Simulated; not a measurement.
**Tl(CH3)I2 in a box, plane waves**

DFT PBE, spin-orbit coupling, plane waves, PAW, molecule in a box. The geometry was relaxed with Gaussian bases (BP86; Tl def2-SVP with ECP60, C def2-SVP, H def2-SVP, I def2-SVP with ECP28).

```yaml
crystal:
  lattice:
    - [13.15, 0.0, 0.0]
    - [0.0, 13.61, 0.0]
    - [0.0, 0.0, 10.58]
  atoms:
    - { symbol: Tl, position: [0.46107833, 0.50004041, 0.53735539] }
    - { symbol: C, position: [0.63125399, 0.50004041, 0.52711815] }
    - { symbol: H, position: [0.6504076, 0.50004041, 0.42533081] }
    - { symbol: H, position: [0.65765779, 0.56760985, 0.57467769] }
    - { symbol: H, position: [0.65765779, 0.43247098, 0.57467769] }
    - { symbol: I, position: [0.34220532, 0.66944159, 0.54168526] }
    - { symbol: I, position: [0.34220532, 0.33063924, 0.54168526] }
basis:
  ecutwfc: 420
  ecutrho_ratio: 4
kpoints:
  mp_grid: { grid: [1, 1, 1] }
hamiltonian:
  xc: pbe
scf:
  occupations: { method: gaussian, width: 0.01 }
output:
  forces: true
  eigenvalues: true
  populations: true
  write_density: true
  write_potential: true
  elf: true
  volumetric_format: npy
magnetization:
  noncollinear: true
  spin_orbit: true
```

Command:
```sh
dft run input.yaml --threads 2 --pin off --max-ram 5120MiB --backend cpu --events-out ev --progress --plain --runs-dir out
```
It took 45 s on 2 threads of Arm Neoverse V1 (shared host), peak memory 2.6 GiB.

Question: How does the SCF go?

Answer: 
```
SCF iter   1: F=—  HF=-26814.375462 eV  |F-HF|=—  |Δ(HF+E_count)|=         —  Δρ=1.94e-2
preconditioner: auto → Resta (q_TF=auto, 1.508 Å⁻¹)  ε∞=1.2  [insulator: Δε(μ)=2.313 eV  Ē_g=11.066 eV  σ=0.010 eV  W_gap=1.00  n_
spin=Noncollinear: Resta preconditioning applied to the charge; magnetization (m_x, m_y, m_z) channels mix plain (no charge-respon
SCF iter   2: F=—  HF=-26811.491388 eV  |F-HF|=—  |Δ(HF+E_count)|=    2.88e0  Δρ=9.07e-3
SCF iter   3: F=—  HF=-26811.172568 eV  |F-HF|=—  |Δ(HF+E_count)|=   3.19e-1  Δρ=4.95e-3
...
SCF iter   5: F=—  HF=-26811.093710 eV  |F-HF|=—  |Δ(HF+E_count)|=   4.97e-3  Δρ=3.43e-4
SCF iter   6: F=—  HF=-26811.093504 eV  |F-HF|=—  |Δ(HF+E_count)|=   2.06e-4  Δρ=1.10e-4
SCF iter   7: F=—  HF=-26811.093538 eV  |F-HF|=—  |Δ(HF+E_count)|=   3.44e-5  Δρ=2.79e-5
SCF iter   8: F=—  HF=-26811.093562 eV  |F-HF|=—  |Δ(HF+E_count)|=   2.42e-5  Δρ=4.45e-6
SCF iter   9: F=-26811.093562 eV  HF=-26811.093562 eV  |F-HF|=3.73e-9  |Δ(HF+E_count)|=   1.96e-7  Δρ=1.01e-6
```

Question: Which levels lie next to the highest filled one (eV, counted from it)?

Answer: Filled: -1.52, -1.52, -0.89, -0.89, -0.41, -0.41, -0.18, -0.18, 0.00, 0.00. Empty: 2.39, 2.39, 3.51, 3.51, 5.06, 5.06, 5.42, 5.42.

Question: What forces are left at this geometry, relaxed with Gaussian bases (eV/Å)?

Answer: 
```
Tl   0.10  0.00 -0.02
C    0.03  0.00 -0.01
H   -0.09  0.00  0.39
H   -0.12 -0.32 -0.18
H   -0.12  0.32 -0.18
I    0.10 -0.16  0.00
I    0.10  0.16  0.00
```

The highest of the empty levels listed lie near the vacuum level and may be states of the box.

The forces come from the other functional as well as from the basis.
